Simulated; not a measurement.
Species: the nobelium ion No100+. Configuration: [He]. Method: Dirac Kohn-Sham, PBE, spin-unpolarised, spherical densities, finite nucleus; Fermi nuclear charge, rms radius 5.9 fm (estimated from 0.836 A^(1/3) + 0.57 fm); computed with a radial shooting solver on a logarithmic mesh with Libxc functionals.

Radial electron density D(r) = 4 pi r^2 rho(r):

| r (bohr) | D(r) (e/bohr) |
|---|---|
| 0.0008561 | 26.75 |
| 0.0009349 | 29.70 |
| 0.001029 | 33.21 |
| 0.001124 | 36.73 |
| 0.001237 | 40.89 |
| 0.001351 | 45.03 |
| 0.001487 | 49.89 |
| 0.001624 | 54.66 |
| 0.001787 | 60.20 |
| 0.001952 | 65.57 |
| 0.002148 | 71.71 |
| 0.002346 | 77.57 |
| 0.002582 | 84.14 |
| 0.00282 | 90.26 |
| 0.003104 | 96.95 |
| 0.003389 | 103.0 |
| 0.003731 | 109.3 |
| 0.004074 | 114.8 |
| 0.004485 | 120.1 |
| 0.004897 | 124.3 |
| 0.00539 | 128.0 |
| 0.005886 | 130.2 |
| 0.006479 | 131.3 |
| 0.007075 | 131.0 |
| 0.007788 | 128.9 |
| 0.008505 | 125.5 |
| 0.009362 | 119.9 |
| 0.01022 | 113.4 |
| 0.01125 | 104.6 |
| 0.01229 | 95.46 |
| 0.01353 | 84.49 |
| 0.01477 | 73.89 |
| 0.01626 | 62.17 |
| 0.01775 | 51.67 |
| 0.01954 | 40.91 |
| 0.02134 | 31.99 |
| 0.02349 | 23.54 |
| 0.02565 | 17.10 |
| 0.02824 | 11.53 |
| 0.03083 | 7.669 |
| 0.03394 | 4.651 |
| 0.03706 | 2.782 |
| 0.0408 | 1.486 |
| 0.04455 | 0.7826 |
| 0.04904 | 0.3589 |
| 0.05355 | 0.1621 |
| 0.05895 | 0.06187 |
| 0.06437 | 0.02324 |
| 0.07085 | 0.007117 |
| 0.07737 | 0.002142 |
| 0.08517 | 0.0005032 |
| 0.093 | 0.0001161 |

D(r) has 1 maximum, at r = 0.00664 bohr.

Timing: the calculation behind this took 0.02 s of wall time on one thread (processor not recorded).
